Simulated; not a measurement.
Reactions of `[SiH3][Al]([Cl])[SnH3]`.

Computed with an electronic-structure code on PBE0-D4/def2-TZVP structures; ΔE is electronic, products minus reactants. CBS: MP2 limit from def2 TZ/QZ plus the TZ coupled-cluster correction, frozen cores. This one scheme is used for every species, atoms too. DFT in def2-TZVPP. B3LYP here is the variant with VWN-RPA as its local correlation; programs differ in this. No spin–orbit coupling; open shells (•) take unrestricted orbitals. Spin–orbit coupling would lower the free atoms: a little for Al, Cl, Si; strongly for Sn. Elements past krypton have def2 core potentials. Bonds to Se, Sn are less sure, by a few kJ/mol each and by 10 to 20 or more in all where they break to atoms, as the def2 sets lack core-valence functions. Scalar relativity is left out up to krypton. Each species was taken in one conformer, which may not be the lowest.

```
                                                               reaction  CCSD(T)/CBS(def2) (eV)
     `[SiH3][Al]([Cl])[SnH3]` + HCl → `[SiH3][Al]([Cl])[Cl]` + `[SnH4]`                   -1.20
           `[SiH3][Al]([Cl])[SnH3]` + H₂ → `[SiH3][AlH][Cl]` + `[SnH4]`                    0.36
              `[SiH3][Al]([Cl])[SnH3]` + H₂ → `[SiH3][AlH][SnH3]` + HCl                    1.59
     `[SiH3][Al]([Cl])[SnH3]` + H₂O → `[OH][Al]([SiH3])[Cl]` + `[SnH4]`                       ?
   `[SiH3][Al]([Cl])[SnH3]` + `OCS` → `SC[O][SnH3]` + `[SiH3][AlH][Cl]`                    0.12
    `[SiH3][Al]([Cl])[SnH3]` + CH₃OH → `C[O][SnH3]` + `[SiH3][AlH][Cl]`                    0.37
`[SiH3][Al]([Cl])[SnH3]` + `C#CN` → `C#C[NH][SnH3]` + `[SiH3][AlH][Cl]`                       ?
                `[SiH3][Al]([Cl])[SnH3]` → Al• + Cl• + 6 H• + Si• + Sn•                   27.06
    `[SiH3][Al]([Cl])[SnH3]` + CH₄ → `[CH3][Al]([SiH3])[Cl]` + `[SnH4]`                    0.55
`[SiH3][Al]([Cl])[SnH3]` + `C[SeH]` → `C[Se][SnH3]` + `[SiH3][AlH][Cl]`                       ?
```

**Question.** Fill in the missing values. (An estimate is asked.)

**Answer.** The program gave: `[SiH3][Al]([Cl])[SnH3]` + H₂O → `[OH][Al]([SiH3])[Cl]` + `[SnH4]`: -0.94 eV; `[SiH3][Al]([Cl])[SnH3]` + `C#CN` → `C#C[NH][SnH3]` + `[SiH3][AlH][Cl]`: +0.45 eV; `[SiH3][Al]([Cl])[SnH3]` + `C[SeH]` → `C[Se][SnH3]` + `[SiH3][AlH][Cl]`: -0.28 eV.

Largest T1 diagnostic: 0.018, for Al•.

Wall-clock times of runs on species here (2 to 10 atoms): PBE0-D4/def2-TZVPP single point (19 runs), 0.05 to 7 s each; PBE0-D4/def2-TZVP relaxation (19 runs), 0.15 to 33 s each; CCSD(T)/def2-TZVPP single point (19 runs), 0.1 s to 2.9 min each; PBE0-D4/def2-TZVP vibrational analysis (18 runs), 0.15 s to 3.5 min each. They ran on 2 to 4 threads of various AMD EPYC, Arm Neoverse and Intel Xeon processors (where recorded). Some hosts were shared, and the program was a development build.
